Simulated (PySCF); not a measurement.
C3H10BeSi (SMILES C[CH](C)[Be][SiH3]), singlet, at a GFN2-xTB geometry (such geometries of metal compounds can be far from the true shape); PBE0/6-31G, IEF-PCM(water) (PySCF).

Starting point, a job that works:

The PySCF input:
```python
from pyscf import gto, scf, dft, solvent

mol = gto.M(
    atom='''
Be   -0.069604    0.154808    0.457443
C    -0.996785   -0.839429   -0.636792
C    -0.232970   -2.124191   -1.013442
C    -1.274605   -0.051916   -1.933219
H    -1.983571   -1.184922   -0.296957
H    -0.784342   -2.694236   -1.764425
H     0.747823   -1.895466   -1.428819
H    -0.089179   -2.765082   -0.145172
H    -1.893778    0.822401   -1.738635
H    -1.797208   -0.678152   -2.659564
H    -0.349555    0.287701   -2.397930
Si    1.193744    1.435342    1.703436
H     1.268598    1.113162    3.138794
H     0.848002    2.866749    1.755776
H     2.625370    1.507040    1.359776
''',
    basis='6-31g',
    charge=0,
    spin=0,
    verbose=4,
)

mf = dft.RKS(mol)
mf.xc = 'pbe0'
mf = mf.PCM()
mf.with_solvent.method = 'IEF-PCM'
mf.with_solvent.eps = 78.3553
mf.kernel()
```

It converges to -424.17536 Eh.

Edit:
```diff
 mf.with_solvent.method = 'IEF-PCM'
-mf.with_solvent.eps = 78.3553
+mf.with_solvent.eps = 'water'
 mf.kernel()
```

Q: What does the program do after this edit?

A: Eps was given the solvent's name. The program stops before any SCF cycle: `TypeError: unsupported operand type(s) for -: 'str' and 'float'`.

Edit:
```diff
 mf.xc = 'pbe0'
-mf = mf.PCM()
-mf.with_solvent.method = 'IEF-PCM'
-mf.with_solvent.eps = 78.3553
+mf.PCM()
 mf.kernel()
```

Q: What does the program do after this edit?

A: mf.PCM() returns a new object, which wasn't kept. The run ends without an error, but with the wrong result: -424.16989 Eh against -424.17536 Eh for the correct input (3.43 kcal/mol).

Edit:
```diff
 mf = mf.PCM()
-mf.with_solvent.method = 'IEF-PCM'
+mf.with_solvent.method = 'IEFPCM-SMD'
 mf.with_solvent.eps = 78.3553
```

Q: What does the program do after this edit?

A: The model's name is misspelt. The program stops before any SCF cycle: `RuntimeError: Unknown implicit solvent model: IEFPCM-SMD`.
